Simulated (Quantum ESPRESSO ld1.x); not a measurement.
Species: Cf3+. Configuration: [Rn] 5f8 6d1 (not the ground configuration).

Method: scalar-relativistic Kohn-Sham, PBE, spin-unpolarised, spherical densities, point nucleus; computed with ld1.x of Quantum ESPRESSO 7.5.

Energy parts (hartree):
total: -32943.713
kinetic: 40017.619
electron-nucleus: -84452.928
Hartree: 12020.575
exchange-correlation: -528.980

Orbitals (lengths in bohr, moments of r in powers of bohr):
[
 {"orbital": "1s", "occ.": "2", "eigenvalue (hartree)": "-4993.1968", "<r^4>": "1.378e-07"},
 {"orbital": "2s", "occ.": "2", "eigenvalue (hartree)": "-957.9474", "<r^4>": "0.00001828"},
 {"orbital": "2p", "occ.": "6", "eigenvalue (hartree)": "-775.4807", "<r^4>": "0.00001795"},
 {"orbital": "3s", "occ.": "2", "eigenvalue (hartree)": "-247.6477", "<r^4>": "0.0006435"},
 {"orbital": "3p", "occ.": "6", "eigenvalue (hartree)": "-197.7997", "<r^4>": "0.0008124"},
 {"orbital": "3d", "occ.": "10", "eigenvalue (hartree)": "-159.0697", "<r^4>": "0.0006332"},
 {"orbital": "4s", "occ.": "2", "eigenvalue (hartree)": "-66.3361", "<r^4>": "0.01259"},
 {"orbital": "4p", "occ.": "6", "eigenvalue (hartree)": "-50.1170", "<r^4>": "0.01816"},
 {"orbital": "4d", "occ.": "10", "eigenvalue (hartree)": "-35.3707", "<r^4>": "0.02240"},
 {"orbital": "4f", "occ.": "14", "eigenvalue (hartree)": "-20.2707", "<r^4>": "0.02334"},
 {"orbital": "5s", "occ.": "2", "eigenvalue (hartree)": "-16.1220", "<r^4>": "0.2086"},
 {"orbital": "5p", "occ.": "6", "eigenvalue (hartree)": "-10.9579", "<r^4>": "0.3513"},
 {"orbital": "5d", "occ.": "10", "eigenvalue (hartree)": "-5.9513", "<r^4>": "0.6742"},
 {"orbital": "5f", "occ.": "8", "eigenvalue (hartree)": "-1.3743", "<r^4>": "3.915"},
 {"orbital": "6s", "occ.": "2", "eigenvalue (hartree)": "-3.2567", "<r^4>": "4.649"},
 {"orbital": "6p", "occ.": "6", "eigenvalue (hartree)": "-1.9965", "<r^4>": "11.18"},
 {"orbital": "6d", "occ.": "1", "eigenvalue (hartree)": "-0.9177", "<r^4>": "54.26"},
 {"orbital": "7s", "occ.": "0", "eigenvalue (hartree)": "-0.9179", "<r^4>": "130.7"},
 {"orbital": "7p", "occ.": "0", "eigenvalue (hartree)": "-0.6523", "<r^4>": "319.9"}
]

The highest occupied level is 6d at -24.972 eV. The configuration is held as typed, so some empty levels lie below it. The density falls to 0.001 e/bohr^3 at r = 3.61 bohr. Summed over all electrons, <r^2> = 52.01 bohr^2, which gives a Langevin (diamagnetic) susceptibility term of -41.2 x 10^-6 cm^3/mol.

Cost: the run behind this took 1.9 s of wall time on one thread (processor not recorded).
